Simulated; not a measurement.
Basis-set extrapolation for CH2BF2N (`C=NB(F)F`) (PBE0-D4/def2-TZVP geometry, frozen core). Multiplicity 1, RHF reference.

|  | def2-TZVPP | def2-QZVPP |
| --- | --- | --- |
| HF | -317.315522 | -317.329759 |
| MP2 correlation | -0.938531 | -1.017518 |
| CCSD(T) correlation | -0.987887 | not run |

Energies in hartree. Use E(X) = E(∞) + A·exp(−7.88·√X) for Hartree–Fock and E(X) = E(∞) + B·X^(−2.97) for correlation, with X = 3 and 4, and add CCSD(T) minus MP2 of the smaller set to the MP2 limit.

**Question.** What is the CCSD(T) energy at the basis-set limit?

**Answer.** HF limit: -317.329759 + (-0.014237) × 0.13774 = -317.33172. MP2 limit: -1.017518 + (-0.078987) × 0.74074 = -1.07603. Higher-order term: -0.987887 − (-0.938531) = -0.04936. Total: -318.45711 hartree, 403.5 kJ/mol below CCSD(T)/def2-TZVPP.

Wall-clock times of runs on this molecule (7 atoms): PBE0-D4/def2-TZVPP single point, 2.1 s; PBE0-D4/def2-TZVP vibrational analysis, 74 s. They ran on 2 threads of Arm Neoverse V2. The hosts were shared, so the times are rough. The program was a development build.
